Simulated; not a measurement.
Consider the ligand exchange at a Ga–Cl bond: `[NH2][Ga]([Cl])[Br]` + `C[AsH][SiH3]` → `C[As]([SiH3])[Ga]([NH2])[Br]` + HCl.

Calculated with an electronic-structure code (gas phase, PBE0-D4/def2-TZVP geometries, no zero-point term in ΔE). CCSD(T)/CBS adds triple-zeta CCSD(T) − MP2 to the extrapolated MP2 energy (def2 sets, frozen cores). This one scheme is used for every species. DFT in def2-TZVPP. HSE06 is defined as in plane-wave codes. For As, Br, Ga outer-core shells are correlated without core-valence functions, which leaves a few kJ/mol of doubt a bond. Scalar relativity is left out up to krypton. One conformer a species, not always the lowest.

```csv
level,ΔE (kJ/mol),difference from CCSD(T)/CBS
PBE0-D4,32.7,-0.2
r2SCANh-D4,39.3,6.4
r2SCAN0-D4,40.5,7.6
ωB97X-V,44.7,11.8
BLYP,46.7,13.8
HSE06,41.8,8.9
HF/def2-SVP,78.6,45.7
SCS-MP2/def2-TZVPP,38.4,5.5
SCS-MP2/def2-QZVPP,38.4,5.5
MP2/CBS(def2),27.6,-5.3
CCSD(T)/CBS,32.9,0
```

Largest T1 diagnostic among the species: 0.011.

The D4 term adds −15.4 kJ/mol with B3LYP and −9.1 kJ/mol with PBE0; it sums over pairs of atoms, weighted by their polarisabilities, and B3LYP, whose exchange is more repulsive, gets the larger term. Leaving LDA and LC-ωPBE aside and taking each functional with its dispersion term where it has one, the values spread over 22.3 kJ/mol, from PBE-D4 to B97M-V. LDA lies −7.0 kJ/mol from PBE without D4.

B3LYP here is the variant with VWN-RPA as its local correlation; programs differ in this.

CCSD(T)/CBS has its own doubt, a few kJ/mol and more with outer-core shells, so smaller differences from it don't rank the levels.

Wall times of runs on species here (2 to 14 atoms): CCSD(T)/def2-QZVPP single point, 0.95 s on 2 threads; PBE0-D4/def2-TZVP vibrational analysis (4 runs), 1.5 s to 2.4 min each on 2 to 4 threads, plus one NVIDIA H100 GPU for one of the runs. They ran on AMD EPYC 7R13 or Arm Neoverse V2 (where recorded). Some hosts and some GPUs were shared with other jobs. The program was a development build.
